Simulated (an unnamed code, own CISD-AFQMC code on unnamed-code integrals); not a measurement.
C3H5N, SMILES `C#CCN` (charge 0, multiplicity 1).

Cartesian coordinates (Å):
SMILES: C#CCN
```xyz
9

C      1.4258     1.3961     1.0559
C      0.5414     0.6222     0.8166
C     -0.5116    -0.3439     0.5235
N     -0.7064    -0.4967    -0.9228
H      2.2010     2.0907     1.2671
H     -1.4500     0.0150     0.9558
H     -0.2656    -1.2820     1.0426
H     -1.3950    -1.2179    -1.1039
H      0.1603    -0.7837    -1.3627
```
Charge 0, multiplicity 1.

Frozen-core correlation energies in cc-pVDZ at a geometry from B3LYP-D3(BJ)/def2-TZVP, on an HF energy of -170.89711 Ha (<S^2> = 0.00). Wave-function levels are from the unnamed code, the walk from an own CISD-AFQMC code on the unnamed code integrals (time step 0.005/Ha, trial state from CCSD amplitudes, largest double 0.05).

```json
[
 {"level": "MP2", "correlation energy (mHa)": "-561.6"},
 {"level": "CCSD", "correlation energy (mHa)": "-597.4"},
 {"level": "CCSD(T)", "correlation energy (mHa)": "-618.1"}
]
```

Task: What correlation energy does phaseless AFQMC give, and where does it lie among these levels?

Result: -619.9 ± 0.4 mHa (one standard error). AFQMC minus each level: MP2 -58.3 mHa, CCSD -22.5 mHa, CCSD(T) -1.8 mHa.
